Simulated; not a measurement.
All-electron atom: Bh in [Rn] 5f14 6d5 7s2.

All-electron calculation, scalar-relativistic Kohn-Sham, LDA (Slater exchange, VWN5 correlation), spin-polarised, spherical densities, finite nucleus; open shells are filled with parallel spins first (spin-orbit coupling, left out, can overturn this in heavy ions); Fermi nuclear charge, rms radius 5.97 fm (estimated from 0.836 A^(1/3) + 0.57 fm). Program: a radial shooting solver on a logarithmic mesh with Libxc functionals.

Energy parts (eV):
part                       energy
total                 -1128194.59
kinetic                1438253.38
electron-nucleus      -2958220.90
Hartree                 408264.31
exchange-correlation    -16491.38

Orbitals (lengths in bohr, moments of r in powers of bohr; r(90%) holds 90 % of the orbital's charge):
| orbital | occ. | eigenvalue (eV) | <r^2> | <r> | r(90%) |
|---|---|---|---|---|---|
| 1s up | 1 | -169742.1 | 0.0001651 | 0.01070 | 0.0202 |
| 1s down | 1 | -169742.1 | 0.0001651 | 0.01070 | 0.0202 |
| 2s up | 1 | -33792.84 | 0.002415 | 0.04486 | 0.0707 |
| 2s down | 1 | -33792.73 | 0.002415 | 0.04486 | 0.0707 |
| 2p up | 3 | -26205.32 | 0.002398 | 0.04413 | 0.0725 |
| 2p down | 3 | -26205.23 | 0.002398 | 0.04412 | 0.0725 |
| 3s up | 1 | -8932.996 | 0.01561 | 0.1166 | 0.172 |
| 3s down | 1 | -8932.949 | 0.01561 | 0.1166 | 0.172 |
| 3p up | 3 | -6893.459 | 0.01809 | 0.1247 | 0.187 |
| 3p down | 3 | -6893.412 | 0.01809 | 0.1247 | 0.187 |
| 3d up | 5 | -5528.165 | 0.01533 | 0.1146 | 0.177 |
| 3d down | 5 | -5528.091 | 0.01533 | 0.1146 | 0.177 |
| 4s up | 1 | -2477.403 | 0.07005 | 0.2491 | 0.356 |
| 4s down | 1 | -2477.315 | 0.07005 | 0.2491 | 0.356 |
| 4p up | 3 | -1815.856 | 0.08642 | 0.2759 | 0.397 |
| 4p down | 3 | -1815.770 | 0.08642 | 0.2759 | 0.397 |
| 4d up | 5 | -1296.032 | 0.09316 | 0.2848 | 0.419 |
| 4d down | 5 | -1295.933 | 0.09316 | 0.2848 | 0.419 |
| 4f up | 7 | -794.5126 | 0.08551 | 0.2721 | 0.415 |
| 4f down | 7 | -794.4200 | 0.08551 | 0.2720 | 0.415 |
| 5s up | 1 | -607.7051 | 0.2754 | 0.4962 | 0.698 |
| 5s down | 1 | -607.5132 | 0.2754 | 0.4962 | 0.698 |
| 5p up | 3 | -390.0025 | 0.3640 | 0.5695 | 0.807 |
| 5p down | 3 | -389.8214 | 0.3639 | 0.5694 | 0.807 |
| 5d up | 5 | -205.1984 | 0.4780 | 0.6492 | 0.939 |
| 5d down | 5 | -204.9916 | 0.4773 | 0.6488 | 0.938 |
| 5f up | 7 | -36.1836 | 0.8221 | 0.8336 | 1.28 |
| 5f down | 7 | -35.6638 | 0.8083 | 0.8277 | 1.27 |
| 6s up | 1 | -97.9476 | 1.240 | 1.054 | 1.49 |
| 6s down | 1 | -96.9382 | 1.228 | 1.049 | 1.48 |
| 6p up | 3 | -44.5176 | 2.006 | 1.336 | 1.92 |
| 6p down | 3 | -42.6944 | 1.974 | 1.325 | 1.91 |
| 6d up | 5 | -5.4272 | 5.610 | 2.174 | 3.39 |
| 6d down | 0 | -3.1402 | 6.515 | 2.305 | 3.72 |
| 7s up | 1 | -8.1528 | 9.040 | 2.826 | 4.14 |
| 7s down | 1 | -6.2638 | 10.21 | 2.990 | 4.45 |

The highest occupied level is 6d up at -5.427 eV. The density falls to 0.001 e/bohr^3 at r = 4.69 bohr. Spin moment in Bohr magnetons: 5. Summed over all electrons, <r^2> = 83.74 bohr^2, which gives a Langevin (diamagnetic) susceptibility term of -66.3 x 10^-6 cm^3/mol.

Cost: the run behind this took 3.1 s (wall time) on one thread (processor not recorded).
